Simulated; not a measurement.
Series BX3: PBE0-D4/def2-SVP single points on relaxed structures, gas phase. Core potentials for I, no spin–orbit coupling. Binding counts from free atoms in the multiplicity of their measured ground term, without zero-point energy. The structures are stationary points that may keep the symmetry of their start.

```json
{"species": "BH3", "atoms": "4", "state": "singlet", "geometry": "r2SCAN-D4/def2-TZVP", "HOMO (eV)": "-9.88", "LUMO (eV)": "-1.87", "gap (eV)": "8.01", "binding per atom (eV)": "3.03", "point group (within 0.1 Å)": "D3h"}
{"species": "BF3", "atoms": "4", "state": "singlet", "geometry": "PBE-D4/def2-TZVP", "HOMO (eV)": "-12.01", "LUMO (eV)": "0.76", "gap (eV)": "12.77", "binding per atom (eV)": "5.15", "point group (within 0.1 Å)": "D3h"}
{"species": "BBr3", "atoms": "4", "state": "singlet", "geometry": "PBE0-D4/def2-SVP", "HOMO (eV)": "-8.21", "LUMO (eV)": "-1.98", "gap (eV)": "6.23", "binding per atom (eV)": "3.16", "point group (within 0.1 Å)": "D3h"}
{"species": "BI3", "atoms": "4", "state": "singlet", "geometry": "PBE-D4/def2-SVP", "HOMO (eV)": "-7.36", "LUMO (eV)": "-2.53", "gap (eV)": "4.84", "binding per atom (eV)": "2.57", "point group (within 0.1 Å)": "D3h"}
{"species": "BCl3", "atoms": "4", "state": "singlet", "geometry": "PBE-D4/def2-TZVP", "HOMO (eV)": "-8.96", "LUMO (eV)": "-1.42", "gap (eV)": "7.54", "binding per atom (eV)": "3.67", "point group (within 0.1 Å)": "D3h"}
{"species": "B(OH)3 (BO3H3)", "atoms": "7", "state": "singlet", "geometry": "r2SCAN-D4/def2-TZVP", "HOMO (eV)": "-8.80", "LUMO (eV)": "0.91", "gap (eV)": "9.71", "binding per atom (eV)": "4.51", "point group (within 0.1 Å)": "Cs"}
{"species": "B(CN)3 (BC3N3)", "atoms": "7", "state": "singlet", "geometry": "B3LYP-D4/def2-SVP", "HOMO (eV)": "-10.92", "LUMO (eV)": "-5.16", "gap (eV)": "5.77", "binding per atom (eV)": "5.74", "point group (within 0.1 Å)": "D3h"}
{"species": "B(NH2)3 (BN3H6)", "atoms": "10", "state": "singlet", "geometry": "PBE-D4/def2-SVP", "HOMO (eV)": "-6.27", "LUMO (eV)": "1.71", "gap (eV)": "7.98", "binding per atom (eV)": "3.94", "point group (within 0.1 Å)": "–"}
{"species": "B(SiH3)3 (Si3BH9)", "atoms": "13", "state": "singlet", "geometry": "r2SCAN-D4/def2-SVP", "HOMO (eV)": "-8.08", "LUMO (eV)": "-3.25", "gap (eV)": "4.84", "binding per atom (eV)": "2.99", "point group (within 0.1 Å)": "–"}
{"species": "BMe3 (C3H9B)", "atoms": "13", "state": "singlet", "geometry": "r2SCAN-D4/def2-SVP", "HOMO (eV)": "-8.44", "LUMO (eV)": "-0.09", "gap (eV)": "8.35", "binding per atom (eV)": "4.07", "point group (within 0.1 Å)": "C3h"}
{"species": "B(CH2SiH3)3 (C3H15BSi3)", "atoms": "22", "state": "singlet", "geometry": "PBE-D4/def2-SVP", "HOMO (eV)": "-8.37", "LUMO (eV)": "-0.82", "gap (eV)": "7.55", "binding per atom (eV)": "3.64", "point group (within 0.1 Å)": "–"}
{"species": "B(OEt)3 (C6H15BO3)", "atoms": "25", "state": "singlet", "geometry": "PBE-D4/def2-SVP", "HOMO (eV)": "-7.74", "LUMO (eV)": "1.51", "gap (eV)": "9.25", "binding per atom (eV)": "4.34", "point group (within 0.1 Å)": "–"}
```

The gap (eV) runs from 4.84 (BI3) to 12.77 (BF3).

Timing: 36 of the runs behind this (inputs of 4 to 25 atoms) took 0.2 to 21 s of wall time each (median 2.7 s), on 2 to 4 threads of various AMD EPYC, Arm Neoverse and Intel Xeon processors, plus one NVIDIA H100 GPU for 6 of the runs. Of these: PBE0-D4/def2-SVP single point (12 runs, 4 to 25 atoms), 0.2 to 6.5 s each on 2 to 4 threads, plus one NVIDIA H100 GPU for 2 of the runs; r2SCAN-D4/def2-TZVP relaxation (2 runs, 4 to 7 atoms), 2.2 to 2.8 s each on 2 to 4 threads; PBE0-D4/def2-SVP relaxation (4 atoms), 8 s on 2 threads; r2SCAN-D4/def2-SVP relaxation (2 runs, 13 atoms), 6.5 to 9.5 s each on 2 to 4 threads; PBE-D4/def2-TZVP relaxation (2 runs, 4 atoms), 6.5 to 10 s each on 2 threads; PBE-D4/def2-SVP relaxation (4 runs, 4 to 25 atoms), 2 to 21 s each on 2 to 4 threads, plus one NVIDIA H100 GPU for 2 of the runs. Each time covers all that its run computed. The hosts and some GPUs were shared with other jobs. The program was a development build.
